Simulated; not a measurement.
Isoelectronic series with 61 electrons, all held in the configuration [Xe] 4f5 6s2, which need not be the ground one along the series. All-electron calculation, scalar-relativistic Kohn-Sham, BLYP, spin-polarised, spherical densities, finite nucleus; open shells are filled with parallel spins first (spin-orbit coupling, left out, can overturn this in heavy ions); Fermi nuclear charge, rms radius of each element as measured or else 0.836 A^(1/3) + 0.57 fm. Program: a radial shooting solver on a logarithmic mesh with Libxc functionals. Total energies (hartree) and mean radii <r> (bohr):

ion    E (hartree)   4f up  6s down   6s up
Pm     -10020.9013   1.044    4.434   4.322
Dy5+   -12148.3438  0.6724    2.449   2.433
Lu10+  -14519.8839  0.5383    1.840   1.833
Os15+  -17144.6650  0.4564    1.500   1.495
Tl20+  -20034.3392  0.3989    1.273   1.270
Rn25+  -23202.8747  0.3555    1.107   1.105
Pa30+  -26668.4742  0.3211   0.9798  0.9781
Cm35+  -30451.5713  0.2932   0.8775  0.8761
Md40+  -34578.9900  0.2699   0.7929  0.7918
Sg45+  -39083.4354  0.2502   0.7214  0.7205
Rg50+  -44006.1220  0.2332   0.6597  0.6590
Lv55+  -49400.8131  0.2184   0.6057  0.6051

4f up drops below 6s up between Pm and Dy5+.

Time and hardware: 12 timed runs behind this needed 0.25 to 2.9 s of wall time each (median 0.26 s), on one thread of Arm Neoverse V2. The hosts were shared, so the times are rough.
